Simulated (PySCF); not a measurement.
PySCF job for C6H5O, SMILES c1c[c]ccc1O, multiplicity 2, PBE/def2-TZVP. Geometry optimised at PBE0-D3(BJ)/def2-SVP. The isomer is the one that the SMILES or the coordinates give; other isomers of the formula were not compared. The values are those of a single conformer.

```python
import numpy as np
from pyscf import gto, scf, dft, lo
from pyscf.data import radii
from pyscf.prop.polarizability import uks as pol

mol = gto.M(
    atom='''
    O     0.12011653   -2.22530111   -0.00000000
    C     0.02977849   -0.87711465    0.00000000
    C     1.22713097   -0.14955668    0.00000000
    C     1.19774973    1.24701434    0.00000000
    C    -0.03874602    1.85598495    0.00000000
    C    -1.24265504    1.19128460   -0.00000000
    C    -1.20037002   -0.20861567   -0.00000000
    H    -0.76537985   -2.60322493   -0.00000000
    H     2.17181393   -0.69777609    0.00000000
    H     2.12963583    1.81875836   -0.00000001
    H    -2.20225976    1.71505190   -0.00000000
    H    -2.13207111   -0.78438171   -0.00000000
    ''',
    basis='def2-TZVP',
    charge=0,
    spin=1,
    max_memory=1600,
    verbose=4,
)
mf = dft.UKS(mol, xc='pbe').density_fit(auxbasis='def2-universal-jkfit')
mf.grids.level = 3
mf.conv_tol = 1e-10
mf.max_cycle = 100
mf.kernel()
fine, coarse = mf.grids, dft.Grids(mol).set(level=1).build(with_non0tab=True)
for _ in range(3):  # follow internal instabilities
    mf.grids = coarse
    mo, _, stable, _ = mf.stability(return_status=True, nroots=4)
    mf.grids = fine
    if stable:
        break
    mf.kernel(mf.make_rdm1(mo, mf.mo_occ))
mf.analyze()

# [left out here: the lines that compute and print the populations, bond orders and multipoles]
```

Log of the run:

```
PySCF version 2.14.0

[INPUT] verbose = 4
[INPUT] num. atoms = 12
[INPUT] num. electrons = 49
[INPUT] charge = 0
[INPUT] spin (= nelec alpha-beta = 2S) = 1
[INPUT] symmetry False subgroup None
[INPUT] Mole.unit = angstrom
[INPUT] Symbol           X                Y                Z      unit          X                Y                Z       unit  Magmom
[INPUT]  1 O      0.120116530000  -2.225301110000   0.000000000000 AA    0.226987344733  -4.205209642591   0.000000000000 Bohr   0.0
[INPUT]  2 C      0.029778490000  -0.877114650000   0.000000000000 AA    0.056273190503  -1.657506468344   0.000000000000 Bohr   0.0
[INPUT]  3 C      1.227130970000  -0.149556680000   0.000000000000 AA    2.318941452272  -0.282621165299   0.000000000000 Bohr   0.0
[INPUT]  4 C      1.197749730000   1.247014340000   0.000000000000 AA    2.263418955472   2.356515576005   0.000000000000 Bohr   0.0
[INPUT]  5 C     -0.038746020000   1.855984950000   0.000000000000 AA   -0.073219366217   3.507303246815   0.000000000000 Bohr   0.0
[INPUT]  6 C     -1.242655040000   1.191284600000   0.000000000000 AA   -2.348277692910   2.251201630412   0.000000000000 Bohr   0.0
[INPUT]  7 C     -1.200370020000  -0.208615670000   0.000000000000 AA   -2.268370585939  -0.394226481593   0.000000000000 Bohr   0.0
[INPUT]  8 H     -0.765379850000  -2.603224930000   0.000000000000 AA   -1.446358297761  -4.919382158340   0.000000000000 Bohr   0.0
[INPUT]  9 H      2.171813930000  -0.697776090000   0.000000000000 AA    4.104133521215  -1.318605706370   0.000000000000 Bohr   0.0
[INPUT] 10 H      2.129635830000   1.818758360000  -0.000000010000 AA    4.024428463761   3.436955187163  -0.000000018897 Bohr   0.0
[INPUT] 11 H     -2.202259760000   1.715051900000   0.000000000000 AA   -4.161667801550   3.240978380415   0.000000000000 Bohr   0.0
[INPUT] 12 H     -2.132071110000  -0.784381710000   0.000000000000 AA   -4.029030475997  -1.482266609018   0.000000000000 Bohr   0.0

nuclear repulsion = 261.60062389549
number of shells = 97
number of NR pGTOs = 362
number of NR cGTOs = 247
basis = def2-TZVP
ecp = {}


[settings echo left out]
init E= -307.442535545217
  alpha nocc = 25  HOMO = -0.228643790564803  LUMO = -0.115782938702299
  beta  nocc = 24  HOMO = -0.275402981138807  LUMO = -0.228643790564806

WARN: HOMO -0.228643790564803 >= LUMO -0.228643790564806

cycle= 1 E= -306.403852603647  delta_E= 1.04  |g|= 0.534  |ddm|= 2.26
  alpha nocc = 25  HOMO = -0.10707329922235  LUMO = 0.0126728992311139
  beta  nocc = 24  HOMO = -0.10270623195753  LUMO = -0.071259207611039
  HOMO = -0.102706231958  LUMO = -0.071259207611  gap/eV = 0.85572
cycle= 2 E= -306.171652161839  delta_E= 0.232  |g|= 0.938  |ddm|= 3.71
  alpha nocc = 25  HOMO = -0.184603261429633  LUMO = -0.0376094034106984
  beta  nocc = 24  HOMO = -0.195661209369291  LUMO = -0.105213855534643
  HOMO = -0.18460326143  LUMO = -0.105213855535  gap/eV = 2.16030
cycle= 3 E= -306.508509589691  delta_E= -0.337  |g|= 0.166  |ddm|= 3.14
  alpha nocc = 25  HOMO = -0.209349373498156  LUMO = -0.056372294745838
  beta  nocc = 24  HOMO = -0.203966649884578  LUMO = -0.128205293724456
  HOMO = -0.203966649885  LUMO = -0.128205293724  gap/eV = 2.06157
cycle= 4 E= -306.519541138702  delta_E= -0.011  |g|= 0.0658  |ddm|= 0.297
  alpha nocc = 25  HOMO = -0.205636911133444  LUMO = -0.0531464341666634
  beta  nocc = 24  HOMO = -0.202868335107134  LUMO = -0.119061472799256
  HOMO = -0.202868335107  LUMO = -0.119061472799  gap/eV = 2.28050
cycle= 5 E= -306.521282390404  delta_E= -0.00174  |g|= 0.0333  |ddm|= 0.0862
  alpha nocc = 25  HOMO = -0.206238865588709  LUMO = -0.0511947367599284
  beta  nocc = 24  HOMO = -0.200480741946631  LUMO = -0.118904179191489
  HOMO = -0.200480741947  LUMO = -0.118904179191  gap/eV = 2.21981
cycle= 6 E= -306.521850502348  delta_E= -0.000568  |g|= 0.00951  |ddm|= 0.033
  alpha nocc = 25  HOMO = -0.205609931516716  LUMO = -0.0512316365902983
  beta  nocc = 24  HOMO = -0.200317787755999  LUMO = -0.117510740763588
  HOMO = -0.200317787756  LUMO = -0.117510740764  gap/eV = 2.25329
cycle= 7 E= -306.52190035765  delta_E= -4.99e-05  |g|= 0.00335  |ddm|= 0.00975
  alpha nocc = 25  HOMO = -0.205965218871188  LUMO = -0.0513129437195019
  beta  nocc = 24  HOMO = -0.200566537885361  LUMO = -0.117603438266418
  HOMO = -0.200566537885  LUMO = -0.117603438266  gap/eV = 2.25754
cycle= 8 E= -306.521906243712  delta_E= -5.89e-06  |g|= 0.00125  |ddm|= 0.00478
  alpha nocc = 25  HOMO = -0.206114628876895  LUMO = -0.0513361978765836
  beta  nocc = 24  HOMO = -0.200465159687241  LUMO = -0.117536884526967
  HOMO = -0.200465159687  LUMO = -0.117536884527  gap/eV = 2.25659
cycle= 9 E= -306.521907338598  delta_E= -1.09e-06  |g|= 0.000731  |ddm|= 0.00224
  alpha nocc = 25  HOMO = -0.206025396420237  LUMO = -0.0513323923244009
  beta  nocc = 24  HOMO = -0.200456759270178  LUMO = -0.117403853695915
  HOMO = -0.20045675927  LUMO = -0.117403853696  gap/eV = 2.25998
[...]
pop of  4 C 2pz       0.52805 | 0.46684
pop of  4 C 3px       0.00339 | 0.00356
pop of  4 C 3py       0.00553 | 0.00139
pop of  4 C 3pz       0.00078 | 0.00069
pop of  4 C 4px       0.00047 | 0.00054
pop of  4 C 4py       0.00041 | 0.00011
pop of  4 C 4pz       0.00005 | 0.00010
pop of  4 C 3dxy      0.00116 | 0.00162
pop of  4 C 3dyz      0.00039 | 0.00090
pop of  4 C 3dz^2     0.00116 | 0.00063
pop of  4 C 3dxz      0.00024 | 0.00022
pop of  4 C 3dx2-y2    0.00019 | 0.00036
pop of  4 C 4dxy      0.00013 | 0.00012
pop of  4 C 4dyz      0.00004 | 0.00004
pop of  4 C 4dz^2     0.00007 | 0.00007
pop of  4 C 4dxz      0.00004 | 0.00004
pop of  4 C 4dx2-y2    0.00014 | 0.00024
pop of  4 C 4f-3      0.00034 | 0.00027
pop of  4 C 4f-2      0.00000 | 0.00000
pop of  4 C 4f-1      0.00021 | 0.00007
pop of  4 C 4f+0      0.00013 | 0.00004
pop of  4 C 4f+1      0.00024 | 0.00018
pop of  4 C 4f+2      0.00004 | 0.00012
pop of  4 C 4f+3      0.00010 | 0.00028
pop of  5 C 1s        0.99993 | 0.99993
pop of  5 C 2s        0.48559 | 0.49007
pop of  5 C 3s        0.00238 | 0.00189
pop of  5 C 4s        0.00038 | 0.00019
pop of  5 C 5s        0.00005 | 0.00003
pop of  5 C 2px       0.54240 | 0.54771
pop of  5 C 2py       0.51069 | 0.51498
pop of  5 C 2pz       0.48995 | 0.51972
pop of  5 C 3px       0.00251 | 0.00203
pop of  5 C 3py       0.00326 | 0.00240
pop of  5 C 3pz       0.00068 | 0.00078
pop of  5 C 4px       0.00048 | 0.00034
pop of  5 C 4py       0.00035 | 0.00031
pop of  5 C 4pz       0.00007 | 0.00007
pop of  5 C 3dxy      0.00043 | 0.00049
pop of  5 C 3dyz      0.00040 | 0.00038
pop of  5 C 3dz^2     0.00114 | 0.00102
pop of  5 C 3dxz      0.00022 | 0.00025
pop of  5 C 3dx2-y2    0.00103 | 0.00057
pop of  5 C 4dxy      0.00035 | 0.00031
pop of  5 C 4dyz      0.00003 | 0.00003
pop of  5 C 4dz^2     0.00006 | 0.00004
pop of  5 C 4dxz      0.00005 | 0.00004
pop of  5 C 4dx2-y2    0.00011 | 0.00008
pop of  5 C 4f-3      0.00051 | 0.00049
pop of  5 C 4f-2      0.00001 | 0.00001
pop of  5 C 4f-1      0.00023 | 0.00022
pop of  5 C 4f+0      0.00016 | 0.00016
pop of  5 C 4f+1      0.00037 | 0.00029
pop of  5 C 4f+2      0.00001 | 0.00001
pop of  5 C 4f+3      0.00005 | 0.00005
pop of  6 C 1s        0.99993 | 0.99993
pop of  6 C 2s        0.49818 | 0.48831
pop of  6 C 3s        0.00192 | 0.00185
pop of  6 C 4s        0.00021 | 0.00021
pop of  6 C 5s        0.00004 | 0.00004
pop of  6 C 2px       0.52745 | 0.52665
pop of  6 C 2py       0.53310 | 0.50436
pop of  6 C 2pz       0.54253 | 0.53090
pop of  6 C 3px       0.00220 | 0.00217
pop of  6 C 3py       0.00213 | 0.00205
pop of  6 C 3pz       0.00137 | 0.00133
pop of  6 C 4px       0.00062 | 0.00048
pop of  6 C 4py       0.00044 | 0.00037
pop of  6 C 4pz       0.00007 | 0.00007
pop of  6 C 3dxy      0.00047 | 0.00047
pop of  6 C 3dyz      0.00025 | 0.00028
pop of  6 C 3dz^2     0.00111 | 0.00108
pop of  6 C 3dxz      0.00022 | 0.00024
pop of  6 C 3dx2-y2    0.00064 | 0.00061
pop of  6 C 4dxy      0.00031 | 0.00031
pop of  6 C 4dyz      0.00005 | 0.00005
pop of  6 C 4dz^2     0.00008 | 0.00006
pop of  6 C 4dxz      0.00007 | 0.00007
pop of  6 C 4dx2-y2    0.00020 | 0.00017
pop of  6 C 4f-3      0.00045 | 0.00043
pop of  6 C 4f-2      0.00001 | 0.00001
pop of  6 C 4f-1      0.00027 | 0.00026
pop of  6 C 4f+0      0.00019 | 0.00019
pop of  6 C 4f+1      0.00026 | 0.00026
pop of  6 C 4f+2      0.00002 | 0.00002
pop of  6 C 4f+3      0.00007 | 0.00006
pop of  7 H 1s        0.31851 | 0.31753
pop of  7 H 2s        0.00390 | 0.00385
pop of  7 H 3s        0.00320 | 0.00319
pop of  7 H 2px       0.00043 | 0.00043
pop of  7 H 2py       0.00042 | 0.00042
pop of  7 H 2pz       0.00092 | 0.00093
pop of  8 H 1s        0.43275 | 0.42629
pop of  8 H 2s        0.00275 | 0.00270
pop of  8 H 3s        0.00143 | 0.00143
pop of  8 H 2px       0.00026 | 0.00025
pop of  8 H 2py       0.00011 | 0.00011
pop of  8 H 2pz       0.00012 | 0.00012
pop of  9 H 1s        0.43614 | 0.41869
pop of  9 H 2s        0.00263 | 0.00252
pop of  9 H 3s        0.00145 | 0.00141
pop of  9 H 2px       0.00025 | 0.00024
pop of  9 H 2py       0.00015 | 0.00011
pop of  9 H 2pz       0.00009 | 0.00010
pop of  10 H 1s        0.43694 | 0.41877
pop of  10 H 2s        0.00263 | 0.00252
pop of  10 H 3s        0.00145 | 0.00140
pop of  10 H 2px       0.00026 | 0.00025
pop of  10 H 2py       0.00014 | 0.00010
pop of  10 H 2pz       0.00010 | 0.00011
pop of  11 H 1s        0.44215 | 0.43572
pop of  11 H 2s        0.00229 | 0.00220
pop of  11 H 3s        0.00125 | 0.00124
pop of  11 H 2px       0.00031 | 0.00029
pop of  11 H 2py       0.00009 | 0.00009
pop of  11 H 2pz       0.00015 | 0.00015
In total            25.00000 | 24.00000
 [note: PySCF takes these on meta-Lowdin orbitals]
 ** Mulliken atomic charges   ( Nelec_alpha | Nelec_beta ) **
charge of  0O =     -0.44007  (     4.21782      4.22225 )
charge of  1C =      0.20259  (     2.88732      2.91009 )
charge of  2C =     -0.15214  (     3.10179      3.05036 )
charge of  3C =     -0.12678  (     3.04399      3.08280 )
charge of  4C =     -0.04012  (     3.49700      2.54312 )
charge of  5C =     -0.12882  (     3.04390      3.08492 )
charge of  6C =     -0.17815  (     3.11487      3.06328 )
charge of  7H =      0.34625  (     0.32739      0.32636 )
charge of  8H =      0.13168  (     0.43742      0.43090 )
charge of  9H =      0.13620  (     0.44072      0.42308 )
charge of  10H =      0.13532  (     0.44153      0.42315 )
charge of  11H =      0.11406  (     0.44625      0.43969 )
Dipole moment(X, Y, Z, Debye): -1.24521, -1.12966, -0.00000
Mulliken charges [-0.3428  0.2345 -0.166  -0.1412  0.0202 -0.1677 -0.1808  0.3048  0.1081
  0.119   0.1201  0.0917] spin [-0.0054 -0.0363  0.0562 -0.0216  0.903  -0.0196  0.057   0.0019  0.0116
  0.0202  0.0209  0.0121]
lowdin charges [ 0.1151 -0.2985 -0.1177 -0.1605 -0.0111 -0.1647 -0.145   0.1848  0.1514
  0.1517  0.151   0.1435] spin [-0.0052 -0.0146  0.0365  0.0752  0.762   0.0751  0.0362  0.0012  0.0051
  0.0116  0.0119  0.005 ]
meta_lowdin charges [-0.4401  0.2026 -0.1521 -0.1268 -0.0401 -0.1288 -0.1782  0.3463  0.1317
  0.1362  0.1353  0.1141] spin [-0.0044 -0.0228  0.0514 -0.0388  0.9539 -0.041   0.0516  0.001   0.0065
  0.0176  0.0184  0.0066]
bond order O1-C2: Mayer 1.176, Wiberg (Lowdin) 1.690
bond order O1-C3: Mayer 0.020, Wiberg (Lowdin) 0.164
bond order C2-C3: Mayer 1.400, Wiberg (Lowdin) 1.476
bond order C2-C4: Mayer 0.027, Wiberg (Lowdin) 0.237
bond order C3-C4: Mayer 1.417, Wiberg (Lowdin) 1.575
bond order C2-C5: Mayer 0.048, Wiberg (Lowdin) 0.108
bond order C3-C5: Mayer 0.052, Wiberg (Lowdin) 0.278
bond order C4-C5: Mayer 1.511, Wiberg (Lowdin) 1.690
bond order C2-C6: Mayer 0.040, Wiberg (Lowdin) 0.235
bond order C3-C6: Mayer 0.084, Wiberg (Lowdin) 0.117
bond order C4-C6: Mayer 0.021, Wiberg (Lowdin) 0.260
bond order C5-C6: Mayer 1.539, Wiberg (Lowdin) 1.707
bond order O1-C7: Mayer 0.020, Wiberg (Lowdin) 0.163
bond order C2-C7: Mayer 1.357, Wiberg (Lowdin) 1.497
bond order C3-C7: Mayer 0.019, Wiberg (Lowdin) 0.229
bond order C4-C7: Mayer 0.081, Wiberg (Lowdin) 0.116
bond order C5-C7: Mayer 0.055, Wiberg (Lowdin) 0.279
bond order C6-C7: Mayer 1.382, Wiberg (Lowdin) 1.562
bond order O1-H8: Mayer 0.886, Wiberg (Lowdin) 0.987
bond order C2-H8: Mayer 0.010, Wiberg (Lowdin) 0.110
bond order C3-H9: Mayer 0.952, Wiberg (Lowdin) 0.818
bond order C4-H10: Mayer 0.948, Wiberg (Lowdin) 0.821
bond order C5-H10: Mayer 0.005, Wiberg (Lowdin) 0.101
bond order C5-H11: Mayer 0.011, Wiberg (Lowdin) 0.102
bond order C6-H11: Mayer 0.935, Wiberg (Lowdin) 0.821
bond order C7-H12: Mayer 0.946, Wiberg (Lowdin) 0.819
dipole / D [-1.2452 -1.1297 -0.    ] traceless quadrupole (Buckingham) / D A [[ 7.7248  6.3763 -0.    ]
 [ 6.3763 -0.793  -0.    ]
 [-0.     -0.     -6.9318]]
ESP charges [-0.5513  0.4376 -0.3031 -0.0759 -0.1499 -0.0087 -0.3928  0.412   0.1852
  0.1507  0.1364  0.1597]
Isotropic polarizability 70.6201838621
Polarizability anisotropy 45.1359725595
```

Self-consistency was reached.

Cost: roughly 8 core-minutes.
